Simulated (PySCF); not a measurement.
Spin-Hamiltonian simulation

Molecule: SMILES [H][Cu]<-[n]1ccccc1, C5H6CuN.

Geometry:
| atom | x (Å) | y (Å) | z (Å) |
| --- | --- | --- | --- |
| Cu1 | -0.019 | 0.003 | -2.877 |
| N2 | -0.001 | -0.003 | -0.930 |
| C3 | 0.787 | -0.849 | -0.253 |
| C4 | 0.826 | -0.885 | 1.136 |
| C5 | 0.015 | -0.008 | 1.852 |
| C6 | -0.804 | 0.871 | 1.149 |
| C7 | -0.782 | 0.840 | -0.241 |
| H8 | 1.407 | -1.520 | -0.854 |
| H9 | 1.485 | -1.593 | 1.642 |
| H10 | 0.022 | -0.010 | 2.944 |
| H11 | -1.457 | 1.577 | 1.665 |
| H12 | -1.409 | 1.512 | -0.832 |
| H13 | -0.040 | 0.013 | -4.380 |

Theoretical values (PySCF 2.14): coordinates at the PBE0-D3(BJ)/def2-SVP level, NMR shieldings at B3LYP/pcSseg-1 (pcSseg-2 on Cu)/GIAO, spin–spin couplings from PBE/pcJ-1 (pcSseg-1 on Cu) (spin–dipole term only in couplings to heteroatoms). Isolated molecule, non-relativistic, averaged over atoms made equivalent by symmetry, fast rotation or ring inversion, a single conformation.

References, each an isolated molecule treated in the same way: ¹H (σ = 31.38 ppm) vs TMS.

Shifts (ppm): H8/H12 8.54, H9/H11 7.30, H10 7.73.
Couplings (Hz): H8–H9, H11–H12: 5.7; H8–H10, H10–H12: 1.7; H8–H11, H9–H12: 0.8; H9–H10, H10–H11: 7.9; H9–H11: 1.3.

The 5-spin Hamiltonian (Zeeman plus full scalar coupling among like nuclei) was diagonalised exactly; lines are Lorentzian, 1.0 Hz wide, and the maxima above 3 % are listed with the tallest set to 100.

Q: Give the ¹H peak list of this spin system at 250 MHz.

A: 
```csv
Hz,ppm,height
2139.2,8.557,73
2137.5,8.550,100
2136.3,8.545,50
2134.1,8.536,47
2132.5,8.530,96
2131.0,8.524,79
1942.4,7.769,13
1940.7,7.763,23
1939.0,7.756,13
1934.2,7.737,24
1932.8,7.731,52
1931.3,7.725,24
1926.6,7.706,18
1924.9,7.700,31
1923.2,7.693,17
1832.0,7.328,74
1830.8,7.323,46
1826.8,7.307,47
1825.5,7.302,80
1824.1,7.296,74
1822.8,7.291,39
1819.0,7.276,36
1817.7,7.271,62
```

Q: And at 600 MHz?

A: 
Hz from δ = 0 (height): 5128.1 (76), 5126.5 (100), 5125.2 (48), 5123.0 (47), 5121.6 (98), 5120.0 (78), 4647.7 (14), 4646.0 (25), 4644.4 (14), 4639.8 (28), 4638.1 (53), 4636.4 (28), 4631.9 (16), 4630.2 (28), 4628.6 (15), 4387.1 (73), 4385.9 (43), 4381.9 (44), 4380.7 (80), 4379.2 (78), 4377.9 (41), 4374.1 (39), 4372.8 (68)

Q: Among coupled protons with different shifts, which pair is furthest from first order, and how does the field change that?

A: H9 and H10: Δν/J is about 13.6 at 250 MHz (close to first order) and 32.7 at 600 MHz (close to first order). J in Hz doesn't depend on the field, while Δν in Hz grows in proportion to it. The system also holds chemically equivalent protons that couple differently to a partner (AA′BB′ or AA′XX′ type), and that part stays second order at any field.

Wall time of the runs with 13 atoms in the input: B3LYP/pcSseg-1 Cu:pcSseg-2 NMR shielding, 35 s; PBE/pcJ-1 Cu:pcSseg-1 indirect spin-spin coupling, 65 s. They ran on one thread of Arm Neoverse V1. This isn't a like-for-like benchmark. The hosts were shared with other jobs, which can slow a run.
